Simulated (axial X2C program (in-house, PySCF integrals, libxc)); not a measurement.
## Spin–orbit effects down a group: molecules with Ca (ions), HF

Calculated with an axial X2C code built on PySCF integrals, spin-free (one-electron X2C) or two-component (2c: spin–orbit coupling with atomic mean-field Coulomb and Gaunt terms, which also bring small scalar terms), in Dyall basis sets with cores contracted in-house; open shells are unrestricted.

Basis sets: At dyall-cv3z, Br dyall-cv3z, Ca dyall-cv3z, Cl dyall-av3z, F dyall-av3z, I dyall-cv3z.

| molecule | spin-free state | Re (Å) | ωe (cm⁻¹) | De (eV) | 2c state | Re 2c (Å) | ωe 2c (cm⁻¹) | De 2c (eV) |
| --- | --- | --- | --- | --- | --- | --- | --- | --- |
| CaF⁺ | M_S = 0, Λ = 0 | 1.896 | 684.8 | 3.72 | Ω = 0 | 1.896 | 684.7 | 3.71 |
| CaCl⁺ | M_S = 0, Λ = 0 | 2.377 | 438.8 | 3.01 | Ω = 0 | 2.377 | 438.7 | n/a |
| CaBr⁺ | M_S = 0, Λ = 0 | 2.529 | 341.6 | 2.59 | Ω = 0 | 2.530 | 341.3 | 2.43 |
| CaI⁺ | M_S = 0, Λ = 0 | 2.756 | 288.5 | 2.07 | Ω = 0 | 2.759 | 286.9 | 1.77 |
| CaAt⁺ | M_S = 0, Λ = 0 | 2.838 | 262.2 | 1.80 | Ω = 0 | 2.863 | 248.2 | 1.07 |

(1) Work out the shifts from the spin-free to the two-component result.

Fragments in 2c: Ca+ + F, Ca+ + Cl, Br + Ca+, I + Ca+, At + Ca+. Each entry is the lowest single determinant of a limited PBE0 search at one distance. De goes to single-determinant-based atoms at the same level (for ions the charge split of lowest energy) and is withheld (n/a) where an atom does not fit its ground term or J level. Main or longest-lived isotopes.

## Answers

(1) 

| molecule | 2c state | ΔRe (Å) | Δωe (cm⁻¹) | ΔDe (eV) |
| --- | --- | --- | --- | --- |
| CaF⁺ | Ω = 0 | 0.000 | -0.1 | -0.01 |
| CaCl⁺ | Ω = 0 | 0.000 | -0.1 | n/a |
| CaBr⁺ | Ω = 0 | 0.001 | -0.3 | -0.16 |
| CaI⁺ | Ω = 0 | 0.003 | -1.6 | -0.30 |
| CaAt⁺ | Ω = 0 | 0.025 | -14.0 | -0.73 |

Shifts of one unit in the last digit are rounding.

Cost: 10 timed runs behind this (inputs of 2 atoms) took 0.7 to 11 s of wall time each (median 2.5 s), on one thread of various Arm Neoverse processors (where recorded). Some hosts were shared, so the times are rough.
